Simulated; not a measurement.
Breaking the O5–H6 bond in FGaH4O (SMILES O.[F][GaH2]) (multiplicity 1 held, fragments rigid). Energies count from the point at 0.974 Å.
Geometry at that point (charge 0, multiplicity 1):
```xyz
7

Ga     0.355    -0.419    -0.046
H      0.628    -1.193     1.278
H      1.267    -0.187    -1.296
F     -1.414    -0.283    -0.433
O      0.038     1.628     0.612
H     -0.908     1.600     0.386
H      0.442     2.302     0.050
```

Signs of static correlation in cc-pVTZ, with CASSCF(4,3), from runs.

```
R (Å)  T1 of restricted CCSD  largest double amplitude of restricted CCSD  weight of the CASSCF reference in MRCISD  CASSCF natural occupations
-----  ---------------------  -------------------------------------------  ----------------------------------------  --------------------------
0.779                  0.011                                        0.029                                     0.899              2.00 1.99 0.01
0.876                  0.011                                        0.029                                     0.898              2.00 1.99 0.01
0.974                  0.011                                        0.026                                     0.897              2.00 1.98 0.02
1.071                  0.011                                        0.024                                     0.897              2.00 1.97 0.03
1.169                  0.012                                        0.025                                     0.896              2.00 1.96 0.04
1.315                  0.013                                        0.027                                     0.896              2.00 1.94 0.06
1.461                  0.014                                        0.038                                     0.895              2.00 1.91 0.09
1.704             (withheld)                                        0.098                                     0.895              2.00 1.83 0.17
1.948                  0.028                                   (withheld)                                     0.896              2.00 1.69 0.31
2.240                  0.048                                        0.305                                     0.898              2.00 1.48 0.52
2.629                  0.091                                        0.505                                     0.899              2.00 1.23 0.77
3.116                  0.127                                        0.869                                     0.899              2.00 1.09 0.91
```

**Question.** Some entries are withheld; supply them.

**Answer.** 
- 1.704, T1 of restricted CCSD: 0.019
- 1.948, largest double amplitude of restricted CCSD: 0.179

Doubts at one or more of the structures used: active orbitals that take no part (SC-NEVPT2 on CASSCF(4,3)/cc-pVTZ); a restricted determinant that unrestricted orbitals would lower (R-CCSD(T)/cc-pVTZ); other coupled-cluster roots lie near (R-CCSD(T)/cc-pVTZ); T1 above 0.05 (R-CCSD(T)/cc-pVTZ).
